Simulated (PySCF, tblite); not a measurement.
Isomers of C4H6NSi (doublet state). Computed with GFN2-xTB (tblite): harmonic, unscaled wavenumbers at the GFN2-xTB geometry, gas phase. Against measured fundamentals such values can be off by several per cent, at times by over 20. Modes of hydrogen on silicon can be 10 to 20 % off. One conformer each. Open shells enter through the occupations alone, without spin polarisation, and single modes of such species can be off by tens of per cent.

Electronic energies: B3LYP/pcH-1 single points on the GFN2-xTB geometries (PySCF, gas phase).

```json
{"SMILES": "N#C[Si@H]1[CH]CC1", "electronic energy, lowest = 0 (kJ/mol)": "77.9"}
{"SMILES": "[SiH2]n1cccc1", "electronic energy, lowest = 0 (kJ/mol)": "0.0"}
{"SMILES": "[H]/[C]=C\\[SiH2]CC#N", "electronic energy, lowest = 0 (kJ/mol)": "152.4"}
{"SMILES": "[H]/N=[C]/C[SiH2]C#C", "electronic energy, lowest = 0 (kJ/mol)": "207.5"}
{"SMILES": "N[Si@H]1C=[C]C=C1", "electronic energy, lowest = 0 (kJ/mol)": "97.7"}
{"SMILES": "N#C[SiH]1C[CH]C1", "electronic energy, lowest = 0 (kJ/mol)": "79.2"}
{"SMILES": "[NH][SiH]1C=CC=C1", "electronic energy, lowest = 0 (kJ/mol)": "125.7"}
{"SMILES": "C=[C][SiH2]CC#N", "electronic energy, lowest = 0 (kJ/mol)": "122.2"}
```

How do GFN2-xTB zero-point energies change the relative energies?

| SMILES | ZPE (kJ/mol) | of it from modes above 1550 cm⁻¹ | electronic (kJ/mol) | with ZPE, lowest = 0 (kJ/mol) | lowest mode (cm⁻¹) | rings |
| --- | --- | --- | --- | --- | --- | --- |
| [SiH2]n1cccc1 | 225.2 | 112.8 | 0.0 | 0.0 | 93 | 1 |
| N#C[Si@H]1[CH]CC1 | 221.4 | 116.8 | 77.9 | 74.1 | 73 | 1 |
| N#C[SiH]1C[CH]C1 | 216.5 | 115.8 | 79.2 | 70.5 | 40 | 1 |
| N[Si@H]1C=[C]C=C1 | 221.7 | 120.4 | 97.7 | 94.2 | 115 | 1 |
| C=[C][SiH2]CC#N | 207.0 | 122.6 | 122.2 | 104.0 | 35 | 0 |
| [NH][SiH]1C=CC=C1 | 220.5 | 117.0 | 125.7 | 121.0 | 128 | 1 |
| [H]/[C]=C\[SiH2]CC#N | 207.9 | 124.1 | 152.4 | 135.1 | 45 | 0 |
| [H]/N=[C]/C[SiH2]C#C | 208.0 | 126.5 | 207.5 | 190.3 | 19i | 0 |

The zero-point energies span 18.2 kJ/mol, from `C=[C][SiH2]CC#N` to `[SiH2]n1cccc1`. Slightly imaginary modes are left out of the zero-point energy: `[H]/N=[C]/C[SiH2]C#C` 19.2i cm⁻¹. The lowest isomer stays, but the order above it changes.

And how do the electronic energies of GFN2-xTB itself compare?

`[SiH2]n1cccc1` 0.0; `N#C[Si@H]1[CH]CC1` 307.2; `N#C[SiH]1C[CH]C1` 330.4; `N[Si@H]1C=[C]C=C1` 289.1; `C=[C][SiH2]CC#N` 314.6; `[NH][SiH]1C=CC=C1` 238.8; `[H]/[C]=C\[SiH2]CC#N` 347.9; `[H]/N=[C]/C[SiH2]C#C` 381.4 kJ/mol, lowest = 0. Against the energies above, taken from the same isomer `[SiH2]n1cccc1`, the largest difference is 251.2 kJ/mol.

What do entropy and thermal enthalpy add at 298.15 K and 1 bar (rigid rotor, harmonic oscillator, one conformer each)?

| SMILES | point group | symmetry number | S (J/(mol K)) | H − H(0) (kJ/mol) | ZPE + H − H(0) − TS (kJ/mol) |
| --- | --- | --- | --- | --- | --- |
| [SiH2]n1cccc1 | Cs | 1 | 336.4 | 19.22 | 144.1 |
| N#C[Si@H]1[CH]CC1 | C1 | 1 | 357.4 | 21.87 | 136.7 |
| N#C[SiH]1C[CH]C1 | Cs | 1 | 366.8 | 22.75 | 129.9 |
| N[Si@H]1C=[C]C=C1 | C1 | 1 | 348.1 | 21.46 | 139.4 |
| C=[C][SiH2]CC#N | C1 | 1 | 390.1 | 25.18 | 115.9 |
| [NH][SiH]1C=CC=C1 | Cs | 1 | 340.2 | 20.36 | 139.4 |
| [H]/[C]=C\[SiH2]CC#N | Cs | 1 | 382.5 | 24.45 | 118.3 |

S holds R ln(2S + 1) for the spin.

Not tabulated: `[H]/N=[C]/C[SiH2]C#C` (lowest mode only 19i cm⁻¹).

Wall time of the runs with 12 atoms in the input: PySCF (8 runs), 35 to 95 s each. They ran on one thread of various Arm Neoverse and Intel Xeon processors. The times give a sense of scale. The hosts were shared, so the times are rough.
